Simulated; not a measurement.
Reactions of C$_{2}$H$_{8}$AlFSi, SMILES `CC[SiH](F)[AlH2]`.

Calculated with an electronic-structure code (gas phase, PBE0-D4/def2-TZVP geometries, no zero-point term in ΔE). CBS: MP2 limit from def2 TZ/QZ plus the TZ coupled-cluster correction, frozen cores. This one scheme is used for every species. Functionals use def2-TZVPP. For Ge outer-core shells are correlated without core-valence functions, which leaves a few kJ/mol of doubt a bond. Scalar relativity is left out up to krypton. One conformer a species, not always the lowest. Close contacts that the SMILES don't draw, and that count in the energies: Cl···Al 2.51 Å in `F[SiH]([AlH2])[AlH][Cl]`; S···Al 2.49 Å in `O[SiH]([AlH2])S`; Al···F 2.14 Å in `FC[BH][AlH2]`.

| reaction | PBE-D4 (kJ/mol) | CCSD(T)/CBS(def2) (kJ/mol) |
| --- | --- | --- |
| `CC[SiH](F)[AlH2]` + `[SiH3]N[SiH3]` → `[AlH2][N]([SiH3])[SiH3]` + `CC[SiH2]F` | -105 | -124 |
| `CC[SiH](F)[AlH2]` + `[AlH2][Cl]` → `F[SiH]([AlH2])[AlH][Cl]` + `CC` | -52 | -29 |
| `CC[SiH](F)[AlH2]` + `S=CS` → `CCSC=S` + `F[SiH2][AlH2]` | 32 | 33 |
| `CC[SiH](F)[AlH2]` + `O[SiH2]S` → `O[SiH]([AlH2])S` + `CC[SiH2]F` | -27 | -15 |
| `CC[SiH](F)[AlH2]` + `CBCF` → `CC[SiH](C)F` + `FC[BH][AlH2]` | 4 | -5 |
| `CC[SiH](F)[AlH2]` + `CC(O)(F)F` → `O[C](F)(F)[AlH2]` + `CC[SiH](C)F` | -2 | -6 |
| `CC[SiH](F)[AlH2]` + `C1[SiH2][SiH2]1` → `[AlH2][SiH]1C[SiH2]1` + `CC[SiH2]F` | -74 | -68 |
| `CC[SiH](F)[AlH2]` + `CCCO` → `CCCOCC` + `F[SiH2][AlH2]` | 67 | 67 |
| `CC[SiH](F)[AlH2]` + `F[CH2][GeH3]` → `FC[SiH](F)[AlH2]` + `C[CH2][GeH3]` | 5 | 3 |
| `CC[SiH](F)[AlH2]` + `O[SiH2][AlH2]` → `[AlH2][O][SiH2][AlH2]` + `CC[SiH2]F` | -152 | -177 |

Largest T1 diagnostic: 0.018, for `S=CS`.

Wall times of runs on species here (4 to 18 atoms): PBE-D4/def2-TZVPP single point (26 runs), 0.5 to 7 s each on 2 to 4 threads, plus one NVIDIA H100 GPU for one of the runs; PBE0-D4/def2-TZVP vibrational analysis (23 runs), 2.9 s to 6.6 min each on 2 to 4 threads, plus one NVIDIA H100 GPU for one of the runs. They ran on various AMD EPYC, Arm Neoverse and Intel Xeon processors (where recorded). Some hosts and some GPUs were shared, and the program was a development build.
